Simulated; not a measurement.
Reactions of CH₃ClN₂, SMILES `N=C(N)Cl`.

Program: an electronic-structure code. Geometries: PBE0-D4/def2-TZVP. ΔE: electronic, gas phase. CBS: MP2 limit from def2 TZ/QZ plus the TZ coupled-cluster correction, frozen cores. This one scheme is used for every species, atoms too. Open shells (•) are unrestricted, without spin–orbit coupling. Spin–orbit coupling would lower the free atoms: a little for C, Cl. For Br outer-core shells are correlated without core-valence functions, so the limit isn't a true one: a few kJ/mol of doubt a bond, and 10 to 20 or more in all where bonds break to atoms. Scalar relativity is left out up to krypton. One conformer a species, not always the lowest.

Order these by ΔE at CCSD(T)/CBS, lowest first. (An estimate is asked.)
A. `N=C(N)Cl` + HBr → `N=C(Cl)Br` + NH₃
B. `N=C(N)Cl` + `C=C=N` → `C=C=NC(=N)Cl` + NH₃
C. `N=C(N)Cl` + `C[SiH3]` → `C[SiH2]C(=N)N` + HCl
D. `N=C(N)Cl` → C• + Cl• + 3 H• + 2 N•
E. `N=C(N)Cl` + H₂O → `N=C(N)O` + HCl

C (-0.27 eV), E (-0.13 eV), B (+0.32 eV), A (+0.52 eV), D (+26.26 eV).

Largest T1 diagnostic: 0.015, for `C=C=N`.

Wall-clock times of runs on species here: PBE0-D4/def2-TZVP vibrational analysis (10 runs), 0.8 s to 1.8 min each. They ran on 2 to 4 threads of various AMD EPYC, Arm Neoverse and Intel Xeon processors (where recorded). Some shared hosts; development build.
